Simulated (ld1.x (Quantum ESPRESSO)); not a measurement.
PBE PAW dataset for uranium, scalar-relativistic all-electron reference.

* Element: U
* Generator: ld1.x (Quantum ESPRESSO) 7.5
* Type: PAW
* Functional: PBE
* Relativity: scalar-relativistic
* Frozen core: [Xe] 4f14 5d10
* Valence charge: 14
* Reference configuration: 5f3 6s2 6p6 6d1 7s2 7p0
* Partial waves: 6s (bound): rcut 2.35, rcutus 2.65 bohr; 7s (bound): rcut 2.35, rcutus 2.65 bohr; 6p (bound): rcut 2.35, rcutus 3.20 bohr; 7p (bound, empty): rcut 2.35, rcutus 3.20 bohr; 6d (bound): rcut 3.15, rcutus 3.70 bohr; 6d channel at 0.4 Ry: rcut 3.15, rcutus 3.70 bohr; 5f (bound): rcut 1.45, rcutus 1.75 bohr; 5f channel at 1.1 Ry: rcut 1.45, rcutus 1.75 bohr
* Local potential: all-electron potential smoothed inside 1.50 bohr (lloc = -1)
* Core correction: a·sin(br)/r model core inside 1.25 bohr
* Augmentation charge: BESSEL, radius 1.20 bohr

All-electron outer shells of the reference configuration (PBE, scalar-relativistic, ld1.x):

```csv
shell,level (eV),outermost node (bohr),outermost maximum (bohr)
5p,-207.22,0.41,0.71
5d,-98.98,0.43,0.80
6s,-47.86,0.78,1.35
6p,-23.24,0.89,1.61
7s,-4.23,1.75,3.50
5f,-3.34,0.44,1.05
6d,-2.33,1.07,2.41
7p,-1.15,2.22,4.97
```

Problem. Does the potential have ghost states?

Solution. Ghost state, extra bound levels that the all-electron valence spectrum of the same l lacks: s at -104.8 eV (p not tested). A true bound ghost makes a file unfit for plane-wave use. The logarithmic derivative shows an extra or strongly shifted pseudo pole above the reference energy (d near 0.83 Ry).

Problem. Is the overlap operator S = 1 + Σ q|β⟩⟨β| positive definite (Bessel basis up to 400 Ry)?

Solution. No: its lowest eigenvalue is -0.444, in the p channel, so the generalised eigenproblem breaks down once the basis is large enough.

Its largest configuration-test error is -729 meV (5f4 6s2 6p6 6d0 7s1 7p0). 1 of 7 tests not solved or not reliable. Not counted: 5f2 6s2 6p6 6d2 7s1 7p0 (solver errors, printed error -1044 eV).

Its overlap operator is not positive definite in a basis up to 400 Ry (lowest eigenvalue p -0.44), so the file is unfit for use: the generalised eigenproblem breaks down once the basis is large enough, and its test numbers describe a broken file.

The run behind this took 3.5 s (wall time) on one thread (processor not recorded).
